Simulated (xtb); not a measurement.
xtb input (GFN2-xTB):

```bash
xtb mol.xyz --gfn 2 --sp --chrg 0 --uhf 0
```
mol.xyz:
```
2

B     -0.00000000    -0.00000000    -1.79722629
I      0.00000000     0.00000000     0.16954965
```

Output:

```
           -------------------------------------------------
          |                Calculation Setup                |
           -------------------------------------------------

           -------------------------------------------------
          |                 G F N 2 - x T B                 |
           -------------------------------------------------

        Reference                      10.1021/acs.jctc.8b01176
      * Hamiltonian:
        H0-scaling (s, p, d)           1.850000    2.230000    2.230000
        zeta-weighting                 0.500000
      * Dispersion:
        s8                             2.700000
        a1                             0.520000
        a2                             5.000000
        s9                             5.000000
      * Repulsion:
        kExp                           1.500000    1.000000
        rExp                           1.000000
      * Coulomb:
        alpha                          2.000000
        third order                    shell-resolved
        anisotropic                    true
        a3                             3.000000
        a5                             4.000000
        cn-shift                       1.200000
        cn-exp                         4.000000
        max-rad                        5.000000

          ...................................................
          :                      SETUP                      :
          :.................................................:
          :  # basis functions                  14          :
          :  # atomic orbitals                  13          :
          :  # shells                            5          :
          :  # electrons                        10          :
          :  max. iterations                   250          :
          :  Hamiltonian                  GFN2-xTB          :
          :  restarted?                      false          :
          :  GBSA solvation                  false          :
          :  PC potential                    false          :
          :  electronic temp.          300.0000000     K    :
          :  accuracy                    1.0000000          :
          :  -> integral cutoff          0.2500000E+02      :
          :  -> integral neglect         0.1000000E-07      :
          :  -> SCF convergence          0.1000000E-05 Eh   :
          :  -> wf. convergence          0.1000000E-03 e    :
          :  Broyden damping             0.4000000          :
          :  net charge                          0          :
          :  unpaired electrons                  0          :
          ...................................................

 iter      E             dE          RMSdq      gap      omega  full diag
   1     -4.9617557 -0.496176E+01  0.184E+01    1.70       0.0  T
   2     -4.9630958 -0.134013E-02  0.109E+01    1.89       1.0  T
   3     -4.9471328  0.159631E-01  0.309E+00    2.16       1.0  T
   4     -4.9645366 -0.174039E-01  0.169E+00    2.26       1.0  T
   5     -4.9653549 -0.818208E-03  0.705E-01    2.27       1.0  T
   6     -4.9653784 -0.235966E-04  0.653E-02    2.28       1.1  T
   7     -4.9653780  0.406030E-06  0.106E-01    2.28       1.0  T
   8     -4.9653788 -0.751499E-06  0.437E-02    2.28       1.6  T
   9     -4.9653787  0.108630E-06  0.146E-02    2.28       4.9  T
  10     -4.9653788 -0.128375E-06  0.350E-04    2.28     202.3  T
  11     -4.9653788  0.223918E-09  0.727E-04    2.28      97.3  T

   *** convergence criteria satisfied after 11 iterations ***

         #    Occupation            Energy/Eh            Energy/eV
      -------------------------------------------------------------
         1        2.0000           -0.7431693             -20.2227
         2        2.0000           -0.4708310             -12.8120
         3        2.0000           -0.4364360             -11.8760
         4        2.0000           -0.4364360             -11.8760
         5        2.0000           -0.3427904              -9.3278 (HOMO)
         6                         -0.2589575              -7.0466 (LUMO)
         7                         -0.2589575              -7.0466
         8                         -0.0626992              -1.7061
         9                          0.0057137               0.1555
        10                          0.0057137               0.1555
       ...                                ...                  ...
        13                          1.0881064              29.6089
      -------------------------------------------------------------
                  HL-Gap            0.0838329 Eh            2.2812 eV
             Fermi-level           -0.3008739 Eh           -8.1872 eV

 SCC (total)                   0 d,  0 h,  0 min,  0.002 sec
 SCC setup                      ...        0 min,  0.000 sec (  6.616%)
 Dispersion                     ...        0 min,  0.000 sec (  1.359%)
 classical contributions        ...        0 min,  0.000 sec (  0.967%)
 integral evaluation            ...        0 min,  0.000 sec ( 14.201%)
 iterations                     ...        0 min,  0.001 sec ( 57.256%)
 molecular gradient             ...        0 min,  0.000 sec ( 12.928%)
 printout                       ...        0 min,  0.000 sec (  6.182%)

         :::::::::::::::::::::::::::::::::::::::::::::::::::::
         ::                     SUMMARY                     ::
         :::::::::::::::::::::::::::::::::::::::::::::::::::::
         :: total energy              -4.939777849081 Eh    ::
         :: gradient norm              0.029365296696 Eh/a0 ::
         :: HOMO-LUMO gap              2.281209298653 eV    ::
         ::.................................................::
         :: SCC energy                -4.965378814915 Eh    ::
         :: -> isotropic ES            0.003884567403 Eh    ::
         :: -> anisotropic ES         -0.000725935087 Eh    ::
         :: -> anisotropic XC         -0.006405017445 Eh    ::
         :: -> dispersion             -0.000812200481 Eh    ::
         :: repulsion energy           0.025600965834 Eh    ::
         :: add. restraining           0.000000000000 Eh    ::
         :: total charge              -0.000000000000 e     ::
         :::::::::::::::::::::::::::::::::::::::::::::::::::::

           -------------------------------------------------
          |                Property Printout                |
           -------------------------------------------------

    * Orbital Energies and Occupations

         #    Occupation            Energy/Eh            Energy/eV
      -------------------------------------------------------------
         1        2.0000           -0.7431693             -20.2227
         2        2.0000           -0.4708310             -12.8120
         3        2.0000           -0.4364360             -11.8760
         4        2.0000           -0.4364360             -11.8760
         5        2.0000           -0.3427904              -9.3278 (HOMO)
         6                         -0.2589575              -7.0466 (LUMO)
         7                         -0.2589575              -7.0466
         8                         -0.0626992              -1.7061
         9                          0.0057137               0.1555
        10                          0.0057137               0.1555
        11                          0.0948223               2.5802
        12                          0.0948223               2.5802
        13                          1.0881064              29.6089
      -------------------------------------------------------------
                  HL-Gap            0.0838329 Eh            2.2812 eV
             Fermi-level           -0.3008739 Eh           -8.1872 eV

     #   Z          covCN         q      C6AA      α(0)
Note: The following floating-point exceptions are signalling: IEEE_DENORMAL
normal termination of xtb
     1   5 B        0.892     0.142    59.866    16.277
     2  53 I        0.892    -0.142   382.311    33.754

 Mol. C6AA /au·bohr⁶  :        739.542729
 Mol. C8AA /au·bohr⁸  :      55490.231468
 Mol. α(0) /au        :         50.030742

Wiberg/Mayer (AO) data.
largest (>0.10) Wiberg bond orders for each atom

 ---------------------------------------------------------------------------
     #   Z sym  total        # sym  WBO       # sym  WBO       # sym  WBO
 ---------------------------------------------------------------------------
     1   5 B    1.584 --     2 I    1.584
     2  53 I    1.584 --     1 B    1.584
 ---------------------------------------------------------------------------

Topologies differ in total number of bonds
Writing topology from bond orders to xtbtopo.mol

molecular dipole:
                 x           y           z       tot (Debye)
 q only:        0.000       0.000      -0.526
   full:       -0.000       0.000       0.548       1.393
molecular quadrupole (traceless):
                xx          xy          yy          xz          yz          zz
 q only:       -0.809       0.000      -0.809       0.000       0.000       1.618
  q+dip:        2.584       0.000       2.584      -0.000      -0.000      -5.169
   full:        3.710      -0.000       3.710       0.000      -0.000      -7.419

           -------------------------------------------------
          | TOTAL ENERGY               -4.939777849081 Eh   |
          | GRADIENT NORM               0.029365296696 Eh/α |
          | HOMO-LUMO GAP               2.281209298653 eV   |
           -------------------------------------------------

------------------------------------------------------------------------
------------------------------------------------------------------------
 total:
 SCF:
```

This state (charge 0, singlet) is run at the relaxed geometry of the species with charge 1 and multiplicity 2.
